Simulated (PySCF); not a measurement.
Choosing a basis for TDDFT

Compound: C2H9FGeSi.
Cartesian coordinates in Å at the PBE0-D3(BJ)/def2-SVP level; atoms count from 1:
```xyz
14
C2H9FGeSi angstrom
C     -1.2215   -1.3643   -0.1284
Si    -0.2244    0.2150   -0.1183
C     -0.8704    1.4356    1.1392
F     -0.3693    0.9038   -1.6008
Ge     2.0945   -0.2189    0.2193
H     -2.2796   -1.1491   -0.3481
H     -0.8494   -2.0691   -0.8871
H     -1.1696   -1.8599    0.8541
H     -1.9542    1.5915    1.0203
H     -0.6883    1.0642    2.1608
H     -0.3668    2.4088    1.0383
H      2.6934   -1.0382   -0.9399
H      2.3008   -1.0265    1.5189
H      2.9004    1.0884    0.3507
```

TDDFT with PBE0 (PySCF), vertical singlets, core orbitals frozen in the response, spherical d and f functions. Isolated species at its PBE0-D3(BJ)/def2-SVP geometry, gas phase. The PBE0/6-31G* calculation is non-relativistic and has no spin–orbit coupling, an omission that weighs most on germanium.

Compare 6-31G*, def2-SVP, def2-SVPD, aug-cc-pVDZ, def2-TZVP and def2-TZVPD for this molecule.

| basis | functions | diffuse | S1 (eV) | S2 (eV) | S3 (eV) | S4 (eV) | S5 (eV) | LUMO (eV) | α (au) |
| --- | --- | --- | --- | --- | --- | --- | --- | --- | --- |
| 6-31G* | 110 | no | 7.05 | 7.61 | 7.99 | 8.12 | 8.43 | 0.68 | 71.0 |
| def2-SVP | 137 | no | 7.00 | 7.43 | 7.98 | 8.00 | 8.51 | 0.50 | 74.9 |
| def2-SVPD | 197 | yes | 6.82 | 6.96 | 7.22 | 7.80 | 7.83 | 0.19 | 85.5 |
| aug-cc-pVDZ | 213 | yes | 6.55 | 6.76 | 7.00 | 7.30 | 7.58 | -0.31 | 87.2 |
| def2-TZVP | 232 | no | 6.80 | 7.25 | 7.40 | 7.78 | 8.20 | 0.28 | 82.8 |
| def2-TZVPD | 292 | yes | 6.71 | 6.79 | 7.06 | 7.62 | 7.72 | 0.02 | 86.6 |

States are compared by their number. Against the largest diffuse basis here (def2-TZVPD, itself not a converged limit), sets without diffuse functions differ by up to 0.33 eV in S1 and 0.80 eV in S5; the smaller diffuse sets differ by up to 0.17 and 0.13 eV. State by state, the largest deviation of a set without diffuse functions is S1 0.33, S2 0.82, S3 0.93, S4 0.49, S5 0.80 eV. The same number needn't mean the same state in each row. Against def2-TZVPD the polarisability deviates by -18% in 6-31G*, -14% in def2-SVP, -1% in def2-SVPD, +1% in aug-cc-pVDZ, -4% in def2-TZVP.

Without π bonds the low states may be Rydberg-like; a valence basis with one diffuse set may place them up to an eV too high.

Wall time of the runs with 14 atoms in the input: TDDFT PBE0/6-31G*, 17 s; TDDFT PBE0/def2-SVP, 23 s; TDDFT PBE0/aug-cc-pVDZ, 50 s; TDDFT PBE0/def2-TZVP, 52 s; TDDFT PBE0/def2-TZVPD, 59 s; TDDFT PBE0/def2-SVPD, 2 min. They ran on one thread of Arm Neoverse V2 or Intel Xeon Platinum 8488C. This isn't a like-for-like benchmark. The hosts were shared with other jobs.
